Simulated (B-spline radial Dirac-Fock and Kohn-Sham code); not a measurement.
# Photoemission from No at 3030 eV, detector at θ = 54.7°, φ = 0°

System: the No atom, configuration [Rn] 5f14 7s2. Level of theory: Dirac-Hartree-Slater photoionisation with a Latter tail; cross sections with all multipoles, angular parameters from the dipole term and its interference with E2; a radial atomic solver. Thresholds are orbital energies of the model. For linearly polarised light dσ/dΩ = σ/(4π) [1 + β P₂(cos θ) + (δ + γ cos²θ) sin θ cos φ], with θ from the polarisation vector and φ the angle between the beam and the projection of the electron momentum on the plane normal to the polarisation. The dipole factor is 1 + βP₂ and the non-dipole term is the rest of the bracket. Open shells are filled statistically over j.

Input of the calculation (task.json; shells as n, l, electrons):

```json
{"items": [{
  "Z": 102,
  "q": 0,
  "cfg": [[1, 0, 2], [2, 0, 2], [2, 1, 6], [3, 0, 2], [3, 1, 6], [3, 2, 10], [4, 0, 2], [4, 1, 6], [4, 2, 10], [4, 3, 14], [5, 0, 2], [5, 1, 6], [5, 2, 10], [5, 3, 14], [6, 0, 2], [6, 1, 6], [7, 0, 2]],
  "A": 259,
  "rrms": 5.8989,
  "do": "xps",
  "hv": [55.8, 60, 84.5, 100, 115.0, 172.0, 190.0, 200, 219.0, 242.0, 310.0, 420.0, 422.0, 448.0, 469.0, 872.0, 1486.9, 1770.0, 2984.4, 3030.0, 3600.0, 5550.0, 6560.0, 7770.0, 8010.0, 8047.8, 8700.0, 9251.7, 11400.0, 12000]
}]}
```

Run with: `python xray2_run.py task.json out`

```csv
subshell,threshold (eV),σ (kb),β,γ,δ,dipole factor,non-dipole term,dσ/dΩ (kb/sr)
4s,2070.2,11.2,1.29,1.14,0.007,1.001,+0.316,1.17
4p1/2,1875.6,11.3,1.12,0.99,0.037,1.001,+0.300,1.16
4p3/2,1448.2,46.9,1.18,0.37,0.013,1.001,+0.111,4.15
4d3/2,1138.6,64.4,1.02,-0.03,0.010,1.001,+0.001,5.13
4d5/2,1063.1,91.8,1.26,-0.06,0.010,1.001,-0.008,7.26
4f5/2,653.8,68.8,1.06,0.25,0.101,1.001,+0.151,6.30
4f7/2,632.4,85.4,1.06,0.28,0.102,1.001,+0.160,7.88
5s,482.1,4.05,1.46,0.80,-0.001,1.001,+0.218,0.393
5p1/2,399.7,4.13,1.53,0.60,-0.024,1.001,+0.143,0.376
5p3/2,286.4,13.3,1.43,0.19,-0.009,1.001,+0.043,1.11
5d3/2,164.8,14.1,1.26,-0.05,0.012,1.001,-0.003,1.12
5d5/2,148.1,19.6,1.41,-0.04,0.011,1.001,-0.001,1.56
5f5/2,12.96,7.73,1.14,0.34,0.094,1.001,+0.169,0.719
5f7/2,10.40,9.28,1.12,0.37,0.095,1.001,+0.178,0.871
6s,68.39,0.865,1.49,0.73,-0.003,1.001,+0.196,0.0824
6p1/2,43.26,0.741,1.59,0.51,-0.026,1.001,+0.117,0.0659
6p3/2,25.73,1.89,1.46,0.15,-0.011,1.001,+0.033,0.156
7s,5.77,0.0625,1.49,0.71,-0.003,1.001,+0.193,0.00594
```
